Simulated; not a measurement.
Np52+, 41 electrons, occupied as [Kr] 4d5 (the NIST ground configuration). Method: scalar-relativistic Kohn-Sham, PBE, spin-polarised, spherical densities, finite nucleus; open shells are filled with parallel spins first (spin-orbit coupling, left out, can overturn this in heavy ions); Fermi nuclear charge, rms radius 5.7436 fm; computed with a radial shooting solver on a logarithmic mesh with Libxc functionals.

Normalised radial functions P(r) = r R(r), r in bohr:

r          3d up
0.001308  0.0002
0.001676  0.0004
0.002165  0.0009
0.002775  0.0016
0.003585  0.0032
0.004593  0.0062
0.005934  0.0121
0.007665  0.0234
0.009822  0.0439
0.01269   0.0831
0.01626   0.1512
0.021     0.2730
0.02713   0.4757
0.03477   0.7792
0.04491   1.2228
0.05755   1.7606
0.07434   2.3351
0.09603   2.7482
0.1231    2.7893
0.159     2.3544
0.2037    1.5973
0.2631    0.8011
0.3372    0.2874
0.4356    0.0622
0.5626    0.0073
0.721     0.0004
0.9314    0.0000
1.193     0.0000
1.542     0.0000

3d up: eigenvalue -6323.3 eV, 0 radial nodes, <r> = 0.134 bohr, 90 % of the charge inside 0.207 bohr.

Cost: the run behind this took 0.24 s of wall time on one thread (processor not recorded).
